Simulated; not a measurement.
All-electron atom: the hafnium ion Hf4+ in [Kr] 4d10 4f14 5s1.5 5p6 6s0.5 (fractional occupations, a model configuration).

All-electron calculation, scalar-relativistic Kohn-Sham, PBE, spin-unpolarised, spherical densities, finite nucleus; Fermi nuclear charge, rms radius 5.347 fm. Program: a radial shooting solver on a logarithmic mesh with Libxc functionals.

Energy parts (eV):
part                       energy
total                  -410129.64
kinetic                 449227.83
electron-nucleus      -1008600.46
Hartree                 157575.01
exchange-correlation     -8332.03

Orbitals (lengths in bohr, moments of r in powers of bohr; <r^-3> diverges for s and p1/2):
| orbital | occ. | eigenvalue (eV) | <r^-3> | <r^2> |
|---|---|---|---|---|
| 1s | 2 | -65311.30 | - | 0.0004952 |
| 2s | 2 | -11207.94 | - | 0.007642 |
| 2p | 6 | -9848.965 | 17780 | 0.006284 |
| 3s | 2 | -2588.574 | - | 0.04977 |
| 3p | 6 | -2182.398 | 3923 | 0.05040 |
| 3d | 10 | -1701.140 | 510.1 | 0.04186 |
| 4s | 2 | -557.6400 | - | 0.2477 |
| 4p | 6 | -424.3893 | 898.7 | 0.2819 |
| 4d | 10 | -252.0112 | 99.09 | 0.3324 |
| 5s | 1.5 | -111.3376 | - | 1.401 |
| 5p | 6 | -78.8152 | 128.6 | 1.882 |
| 4f | 14 | -61.9437 | 15.72 | 0.5626 |
| 5d | 0 | -40.9983 | 8.239 | 3.582 |
| 6s | 0.5 | -36.5809 | - | 7.357 |
| 6p | 0 | -28.6070 | 24.94 | 10.15 |

The highest occupied level is 6s at -36.581 eV. The configuration is held as typed, so some empty levels lie below it. The density falls to 0.001 e/bohr^3 at r = 3.38 bohr. Summed over all electrons, <r^2> = 31.34 bohr^2, which gives a Langevin (diamagnetic) susceptibility term of -24.8 x 10^-6 cm^3/mol. The electron density at the nucleus is 1.282e+06 e/bohr^3 (large components only).

Run time: the calculation behind this took 0.21 s (wall time) on one thread (processor not recorded).
